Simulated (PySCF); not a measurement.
Er(III) with different ligands

Computed with PySCF 2.14.0, r2SCAN, def2-SVP on the ligands, density fitting, scalar-relativistic core potentials, no spin-orbit coupling, vacuum. The metal has lcecp-1-SVP with ECP57. Each complex is relaxed within the symmetry of a template of the same shape. Distances are means of the shortest metal–ligand contacts, charges and spins Mulliken's; removal energies are rigid, with the ligand's formal charge and no counterpoise, so too large; for an anion taken off a cation in vacuum most of it is the attraction of opposite charges, and multiply charged cations can part far more cheaply with an electron moved from ligand to metal. lcecp potentials hold a fixed number of 4f electrons in the core, out of states, spins and gaps.

```json
{"complex": "[Er(HCN)2]3+", "point group": "C2v", "M–first ligand (Å)": "2.240", "charge on M (e)": "2.18", "removal of one first-named ligand (eV)": "4.72", "unstable modes (below −25 cm⁻¹)": "not given"}
{"complex": "[Er(H2O)2]3+", "point group": "C1", "M–first ligand (Å)": "2.186", "charge on M (e)": "2.20", "removal of one first-named ligand (eV)": "4.55", "unstable modes (below −25 cm⁻¹)": "not given"}
```

Problem. What does the calculation give for [Er(H2S)2]3+?

Solution. point group: C2, M–first ligand (Å): 2.752, charge on M (e): 1.91, removal of one first-named ligand (eV): 3.78, unstable modes (below −25 cm⁻¹): not given.
```xyz
7

Er    1.4298    0.0000    0.0000
S    -0.4219    0.2140    2.0245
H     0.2221    0.1336    3.2366
H    -0.8245    1.5237    2.1251
S    -0.4219   -0.2140   -2.0245
H     0.2221   -0.1336   -3.2366
H    -0.8245   -1.5237   -2.1251
```

Moved off a saddle point of the template and relaxed again: [Er(HCN)2]3+, [Er(H2S)2]3+, [Er(H2O)2]3+. One start shape was tried for each, so a minimum needn't be the lowest isomer.

Timing: 9 timed runs behind this (inputs of 7 atoms) took 1.4 s to 3.9 min of wall time each (median 27 s), on 2 threads of various Arm Neoverse and Intel Xeon processors. The hosts were shared, so the times are rough.
